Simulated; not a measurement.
Reactions of `[CH3][Al]([NH2])[SH]`.

Gas-phase electronic energies from the program, PBE0-D4/def2-TZVP geometries. CCSD(T)/CBS is the MP2 limit (def2-TZVPP, def2-QZVPP) plus CCSD(T) − MP2 in def2-TZVPP, frozen cores. This one scheme is used for every species. Elements past krypton have def2 core potentials. For Br, I, Se outer-core shells are correlated without core-valence functions, which leaves a few kJ/mol of doubt a bond. Scalar relativity is left out up to krypton. One conformer a species, not always the lowest.

```tsv
reaction	CCSD(T)/CBS(def2) (kJ/mol)
`[CH3][Al]([NH2])[SH]` + `[NH2][AlH][SiH2]O` → `[CH3][Al]([NH2])[OH]` + `[NH2][AlH][SiH2]S`	-7
`[CH3][Al]([NH2])[SH]` + `CN(C)[Si]O` → `[NH2][Al]([OH])[SH]` + `C[Si]N(C)C`	?
`[CH3][Al]([NH2])[SH]` + `Cl[SiH2][SeH]` → `[CH3][Al]([SH])[Cl]` + `N[SiH2][SeH]`	?
`[CH3][Al]([NH2])[SH]` + `[SiH3]N([SiH3])[Si]Br` → `[CH3][Al]([NH2])[Br]` + `[SiH3]N([SiH3])[Si]S`	-7
`[CH3][Al]([NH2])[SH]` + `C[SiH](Cl)I` → `[NH2][Al]([SH])[Cl]` + `C[SiH](C)I`	-68
`[CH3][Al]([NH2])[SH]` + `CNCN` → `[NH2][Al]([NH2])[SH]` + `CCNC`	-103
`[CH3][Al]([NH2])[SH]` + `FC[SiH](S)Cl` → `[NH2][Al]([SH])[SH]` + `C[SiH](Cl)CF`	?
`[CH3][Al]([NH2])[SH]` + `C=C(F)CF` → `[NH2][Al]([SH])[CH2]F` + `C=C(C)F`	23
`[CH3][Al]([NH2])[SH]` + `N=[C](F)[AlH2]` → `[CH3][Al]([NH2])[C](=N)F` + `[AlH2][SH]`	-21
`[CH3][Al]([NH2])[SH]` + `N=CF` → `[CH3][Al]([NH2])[C](=N)F` + H₂S	99
```

Task: Fill in the missing values. (Estimate.)

Result: The calculation gave: `[CH3][Al]([NH2])[SH]` + `CN(C)[Si]O` → `[NH2][Al]([OH])[SH]` + `C[Si]N(C)C`: +1.4 kJ/mol; `[CH3][Al]([NH2])[SH]` + `Cl[SiH2][SeH]` → `[CH3][Al]([SH])[Cl]` + `N[SiH2][SeH]`: -40.7 kJ/mol; `[CH3][Al]([NH2])[SH]` + `FC[SiH](S)Cl` → `[NH2][Al]([SH])[SH]` + `C[SiH](Cl)CF`: -58.5 kJ/mol.

Largest T1 diagnostic: 0.014, for `[SiH3]N([SiH3])[Si]S`.

Wall times of runs on species here (3 to 14 atoms): PBE0-D4/def2-TZVPP single point (30 runs), 0.25 to 8.5 s each on 2 to 4 threads, plus one NVIDIA H100 GPU for one of the runs; PBE0-D4/def2-TZVP vibrational analysis (27 runs), 2.9 s to 7.4 min each on 2 to 4 threads, plus one NVIDIA H100 GPU for one of the runs. They ran on various Arm Neoverse and Intel Xeon processors (where recorded). Some hosts and some GPUs were shared with other jobs. The program was a development build.
